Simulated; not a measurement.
PBE against FCI for [CH2]+, multiplicity 2. Each level is taken at its own relaxed geometries (where no basis is named, cc-pVTZ; correlated levels with the program's default frozen cores; DFT functionals carry a dispersion term only where D3 is named).

The structure compared is the lowest at FCI among those that both levels reach and that pass the checks made (modes over 15 cm⁻¹, clear bonding, no singlet with degenerate open orbitals and, where defined, T1 under 0.022 for singlets or 0.03 for open shells and <S²> within 0.1 of the pure value). Its geometry at FCI:

```xyz
3

C      0.1259     0.0000     0.0000
H     -0.2461     0.0000     1.0304
H     -0.2461     0.0000    -1.0304
```
Charge +1, spin multiplicity 2.

```csv
quantity,HF,PBE,r2SCAN,MP2,CCSD(T),FCI,PBE − FCI
mean C–H bond (Å),1.083,1.106,1.096,1.090,1.095,1.095,+0.011
highest mode (cm⁻¹),3401,3150,3244,3322,3254,3250,-100
harmonic zero-point energy (kcal/mol),10.90,9.92,10.22,10.57,10.34,10.33,-0.40
```

The ab initio and DFT runs are unrestricted. FCI started from a stationary point reached with frozen-core CCSD(T)/cc-pVTZ. Only some starts were tried; other isomers or loose complexes may lie lower. Modes are matched by rank, not by symmetry. 

Full CI is exact within this basis and frozen core, and small bases are far from the limit. Differences are taken before rounding.
Like structures have the same bonds, angles within 12° and torsions within 30°; open shells and d-metal species must also agree within 0.045 Å and 12 % in the top mode, and such a diatomic may not be both longer by over 0.015 Å and stiffer by over 3 % at one level, to screen out the grossest mismatches of electronic state.
FCI: Full CI is exact only within this basis and frozen core, and gives the lowest state of the symmetry of its starting determinant.
Bonds are judged by distance (1.2 times the sum of covalent radii, 1.32 for bridging hydrogen, 1.5 where pieces are held stiffly; atoms across a flat four-ring of two O, N, S or halogen bridges, and doubly bridged s-block atoms, are not joined).
